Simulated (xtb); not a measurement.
xtb input (GFN2-xTB):

```bash
xtb mol.xyz --gfn 2 --sp --chrg -1 --uhf 0
```
mol.xyz:
```
3

In     0.31311130    -0.00154110     0.37595852
Cl     1.11286356     0.35742091    -1.84301345
Cl    -2.01536082    -0.35297892     0.75936830
```

Output:

```
           -------------------------------------------------
          |                Calculation Setup                |
           -------------------------------------------------

           -------------------------------------------------
          |                 G F N 2 - x T B                 |
           -------------------------------------------------

        Reference                      10.1021/acs.jctc.8b01176
      * Hamiltonian:
        H0-scaling (s, p, d)           1.850000    2.230000    2.230000
        zeta-weighting                 0.500000
      * Dispersion:
        s8                             2.700000
        a1                             0.520000
        a2                             5.000000
        s9                             5.000000
      * Repulsion:
        kExp                           1.500000    1.000000
        rExp                           1.000000
      * Coulomb:
        alpha                          2.000000
        third order                    shell-resolved
        anisotropic                    true
        a3                             3.000000
        a5                             4.000000
        cn-shift                       1.200000
        cn-exp                         4.000000
        max-rad                        5.000000

          ...................................................
          :                      SETUP                      :
          :.................................................:
          :  # basis functions                  30          :
          :  # atomic orbitals                  27          :
          :  # shells                            9          :
          :  # electrons                        18          :
          :  max. iterations                   250          :
          :  Hamiltonian                  GFN2-xTB          :
          :  restarted?                      false          :
          :  GBSA solvation                  false          :
          :  PC potential                    false          :
          :  electronic temp.          300.0000000     K    :
          :  accuracy                    1.0000000          :
          :  -> integral cutoff          0.2500000E+02      :
          :  -> integral neglect         0.1000000E-07      :
          :  -> SCF convergence          0.1000000E-05 Eh   :
          :  -> wf. convergence          0.1000000E-03 e    :
          :  Broyden damping             0.4000000          :
          :  net charge                         -1          :
          :  unpaired electrons                  0          :
          ...................................................

 iter      E             dE          RMSdq      gap      omega  full diag
   1    -10.6992473 -0.106992E+02  0.146E+01    5.16       0.0  T
   2    -10.7032698 -0.402253E-02  0.894E+00    5.13       1.0  T
   3    -10.7038523 -0.582479E-03  0.232E+00    5.04       1.0  T
   4    -10.7040986 -0.246362E-03  0.424E-01    5.04       1.0  T
   5    -10.7041335 -0.348357E-04  0.269E-01    5.06       1.0  T
   6    -10.7041972 -0.636968E-04  0.751E-02    5.06       1.0  T
   7    -10.7042000 -0.281456E-05  0.210E-02    5.06       2.8  T
   8    -10.7042000 -0.101158E-07  0.112E-02    5.06       5.2  T
   9    -10.7042000 -0.332353E-08  0.905E-04    5.06      63.8  T
  10    -10.7042000 -0.767653E-10  0.283E-04    5.06     204.1  T

   *** convergence criteria satisfied after 10 iterations ***

         #    Occupation            Energy/Eh            Energy/eV
      -------------------------------------------------------------
         1        2.0000           -0.8559756             -23.2923
       ...           ...                  ...                  ...
         3        2.0000           -0.3121686              -8.4945
         4        2.0000           -0.2508044              -6.8247
         5        2.0000           -0.2426346              -6.6024
         6        2.0000           -0.2415310              -6.5724
         7        2.0000           -0.2396003              -6.5199
         8        2.0000           -0.2341315              -6.3710
         9        2.0000           -0.1778287              -4.8390 (HOMO)
        10                          0.0080953               0.2203 (LUMO)
        11                          0.0733460               1.9958
        12                          0.1433138               3.8998
        13                          0.1625212               4.4224
        14                          0.1925049               5.2383
       ...                                ...                  ...
        27                          0.9624176              26.1887
      -------------------------------------------------------------
                  HL-Gap            0.1859240 Eh            5.0592 eV
             Fermi-level           -0.0848667 Eh           -2.3093 eV

 SCC (total)                   0 d,  0 h,  0 min,  0.008 sec
 SCC setup                      ...        0 min,  0.000 sec (  2.659%)
 Dispersion                     ...        0 min,  0.000 sec (  0.607%)
 classical contributions        ...        0 min,  0.000 sec (  0.478%)
 integral evaluation            ...        0 min,  0.002 sec ( 19.124%)
 iterations                     ...        0 min,  0.004 sec ( 50.483%)
 molecular gradient             ...        0 min,  0.002 sec ( 22.736%)
 printout                       ...        0 min,  0.000 sec (  3.595%)

         :::::::::::::::::::::::::::::::::::::::::::::::::::::
         ::                     SUMMARY                     ::
         :::::::::::::::::::::::::::::::::::::::::::::::::::::
         :: total energy             -10.701642056276 Eh    ::
         :: gradient norm              0.061812012230 Eh/a0 ::
         :: HOMO-LUMO gap              5.059248323162 eV    ::
         ::.................................................::
         :: SCC energy               -10.704199997310 Eh    ::
         :: -> isotropic ES            0.127404854420 Eh    ::
         :: -> anisotropic ES         -0.000332901280 Eh    ::
         :: -> anisotropic XC         -0.003280161312 Eh    ::
         :: -> dispersion             -0.002253833829 Eh    ::
         :: repulsion energy           0.002557941034 Eh    ::
         :: add. restraining           0.000000000000 Eh    ::
         :: total charge              -1.000000000000 e     ::
         :::::::::::::::::::::::::::::::::::::::::::::::::::::

           -------------------------------------------------
          |                Property Printout                |
           -------------------------------------------------

    * Orbital Energies and Occupations

         #    Occupation            Energy/Eh            Energy/eV
      -------------------------------------------------------------
         1        2.0000           -0.8559756             -23.2923
         2        2.0000           -0.8558107             -23.2878
         3        2.0000           -0.3121686              -8.4945
         4        2.0000           -0.2508044              -6.8247
         5        2.0000           -0.2426346              -6.6024
         6        2.0000           -0.2415310              -6.5724
         7        2.0000           -0.2396003              -6.5199
         8        2.0000           -0.2341315              -6.3710
         9        2.0000           -0.1778287              -4.8390 (HOMO)
        10                          0.0080953               0.2203 (LUMO)
        11                          0.0733460               1.9958
        12                          0.1433138               3.8998
        13                          0.1625212               4.4224
        14                          0.1925049               5.2383
Note: The following floating-point exceptions are signalling: IEEE_UNDERFLOW_FLAG IEEE_DENORMAL
normal termination of xtb
        15                          0.2279479               6.2028
        16                          0.2446335               6.6568
        17                          0.2449212               6.6646
        18                          0.2450594               6.6684
        19                          0.2451014               6.6695
        20                          0.2456844               6.6854
       ...                                ...                  ...
        27                          0.9624176              26.1887
      -------------------------------------------------------------
                  HL-Gap            0.1859240 Eh            5.0592 eV
             Fermi-level           -0.0848667 Eh           -2.3093 eV

     #   Z          covCN         q      C6AA      α(0)
     1  49 In       1.564     0.106   386.793    44.569
     2  17 Cl       0.782    -0.553   117.528    16.584
     3  17 Cl       0.782    -0.553   117.528    16.584

 Mol. C6AA /au·bohr⁶  :       1669.865614
 Mol. C8AA /au·bohr⁸  :     140669.068415
 Mol. α(0) /au        :         77.736032

Wiberg/Mayer (AO) data.
largest (>0.10) Wiberg bond orders for each atom

 ---------------------------------------------------------------------------
     #   Z sym  total        # sym  WBO       # sym  WBO       # sym  WBO
 ---------------------------------------------------------------------------
     1  49 In   1.654 --     2 Cl   0.827     3 Cl   0.827
     2  17 Cl   0.841 --     1 In   0.827
     3  17 Cl   0.841 --     1 In   0.827
 ---------------------------------------------------------------------------

Topologies differ in total number of bonds
Writing topology from bond orders to xtbtopo.mol

molecular dipole:
                 x           y           z       tot (Debye)
 q only:        1.005      -0.005       1.207
   full:        0.911      -0.004       1.093       3.617
molecular quadrupole (traceless):
                xx          xy          yy          xz          yz          zz
 q only:       -6.282      -3.285       8.611      10.673       2.744      -2.329
  q+dip:       -7.961      -4.121      11.138      12.909       3.447      -3.177
   full:       -8.966      -4.577      12.896      13.585       3.835      -3.930

           -------------------------------------------------
          | TOTAL ENERGY              -10.701642056276 Eh   |
          | GRADIENT NORM               0.061812012230 Eh/α |
          | HOMO-LUMO GAP               5.059248323162 eV   |
           -------------------------------------------------

------------------------------------------------------------------------
------------------------------------------------------------------------
 total:
 SCF:
```

This state (charge -1, singlet) is run at the relaxed geometry of the species with charge 0 and multiplicity 2.
